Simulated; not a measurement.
Results of a calculation; reference values are marked as such.
Species: Ne IV. Configuration: [He] 2s2 2p3 (the NIST ground configuration).

Code: a radial shooting solver on a logarithmic mesh with Libxc functionals. Model: scalar-relativistic Kohn-Sham, PBE, spin-polarised, spherical densities, point nucleus; open shells are filled with parallel spins first.

Energy parts (Ry):
total: -248.71794
kinetic: 248.90307
electron-nucleus: -563.48002
Hartree: 87.06256
exchange-correlation: -21.20355

Orbitals (lengths in bohr, moments of r in powers of bohr):
| orbital | occ. | eigenvalue (Ry) | <r^2> |
|---|---|---|---|
| 1s up | 1 | -67.25505 | 0.03369 |
| 1s down | 1 | -66.99379 | 0.03343 |
| 2s up | 1 | -7.81411 | 0.7379 |
| 2s down | 1 | -7.19682 | 0.7790 |
| 2p up | 3 | -6.15519 | 0.6879 |
| 2p down | 0 | -5.50693 | 0.7513 |

The highest occupied level is 2p up at -83.746 eV. For comparison, the ionisation energy in NIST's Atomic Spectra Database is 97.190 eV (semi-empirical). In exact Kohn-Sham theory the highest level is minus the ionisation energy, but local and semilocal functionals leave it too shallow, through self-interaction and a potential that decays too fast; potentials with the right tail come closer.

Cost: the run behind this took 0.07 s (wall time) on one thread (processor not recorded).
